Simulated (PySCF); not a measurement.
**How the method moves the HOMO and LUMO of `C#CC(=C)BC`**

Species: C5H7B.
Geometry (PBE0-D3(BJ)/def2-SVP, Å), atoms numbered from 1 in this order:
```
atom  x, y, z in Å
C1     1.6526    1.9715    0.1504
C2     1.2241    0.8351    0.1502
C3     0.6590   -0.4788    0.1299
C4     1.4374   -1.5726    0.3074
B5    -0.8804   -0.6704   -0.0859
C6    -1.8843    0.5014   -0.2870
H7     2.0458    2.9711    0.1533
H8     0.9915   -2.5706    0.2843
H9     2.5161   -1.5044    0.4820
H10   -1.2711   -1.8197   -0.1258
H11   -1.4792    1.5001   -0.0706
H12   -2.1769    0.4794   -1.3558
H13   -2.8237    0.3423    0.2666
```

Basis pcSseg-1 throughout (PySCF), one geometry. Isolated species at its PBE0-D3(BJ)/def2-SVP geometry (one conformer only).

**Question.** How do the orbital energies, the gap and the dipole change with the method?

**Answer.** 
| method | kind | HOMO (eV) | LUMO (eV) | gap (eV) | μ (D) | SCF cycles |
| --- | --- | --- | --- | --- | --- | --- |
| BLYP | GGA | -6.07 | -2.74 | 3.33 | 0.30 | 15 |
| B97-D | GGA | -6.18 | -2.76 | 3.41 | 0.30 | 16 |
| KT3 | GGA | -6.22 | -2.83 | 3.39 | 0.32 | 16 |
| OPBE | GGA | -6.22 | -2.81 | 3.41 | 0.29 | 16 |
| KT2 | GGA | -6.25 | -2.90 | 3.34 | 0.32 | 16 |
| PBE | GGA | -6.27 | -2.92 | 3.34 | 0.29 | 15 |
| BP86 | GGA | -6.36 | -3.01 | 3.36 | 0.29 | 16 |
| LDA | LDA | -6.47 | -3.17 | 3.31 | 0.25 | 15 |
| B97-2 | global hybrid | -7.03 | -2.00 | 5.04 | 0.37 | 13 |
| B3LYP | global hybrid | -7.05 | -2.16 | 4.89 | 0.37 | 15 |
| PBE0 | global hybrid | -7.29 | -1.99 | 5.30 | 0.37 | 14 |
| mPW1PW91 | global hybrid | -7.30 | -1.99 | 5.31 | 0.38 | 14 |
| BHandHLYP | global hybrid | -8.12 | -0.88 | 7.24 | 0.48 | 12 |
| CAM-B3LYP | range-separated hybrid | -8.51 | -0.84 | 7.67 | 0.40 | 12 |
| wB97X-D | range-separated hybrid | -9.06 | -0.17 | 8.89 | 0.40 | 13 |
| HF | Hartree–Fock | -9.38 | 1.77 | 11.15 | 0.66 | 12 |
| LC-wPBE | range-separated hybrid | -9.87 | 0.26 | 10.12 | 0.42 | 12 |

The HOMO spans 3.79 eV, from BLYP down to LC-wPBE, and the gap runs from 3.31 eV (LDA) to 11.15 eV (HF). Over the methods BLYP (0 %), B97-D (0 %), KT3 (0 %), OPBE (0 %), KT2 (0 %), PBE (0 %), BP86 (0 %), LDA (0 %), B97-2 (21 %), B3LYP (20 %), PBE0 (25 %), mPW1PW91 (25 %), BHandHLYP (50 %), HF (100 %), a straight line through the gap against the share of exact exchange rises by 0.78 eV for each 10 % (correlation coefficient 1.000). The dipole ranges from 0.25 D (LDA) to 0.66 D (HF). This basis has no diffuse functions.

Timing: 17 timed runs behind this (inputs of 13 atoms) took 5.1 to 19 s of wall time each (median 14 s), on one thread of Arm Neoverse V1. For example: HF/pcSseg-1 NMR shielding, 5.1 s; PBE0/pcSseg-1 NMR shielding, 11 s; wB97X-D/pcSseg-1 NMR shielding, 14 s; PBE/pcSseg-1 NMR shielding, 17 s; B97-D/pcSseg-1 NMR shielding, 18 s; LC-wPBE/pcSseg-1 NMR shielding, 19 s. This isn't a like-for-like benchmark. The hosts were shared, so the times are rough.
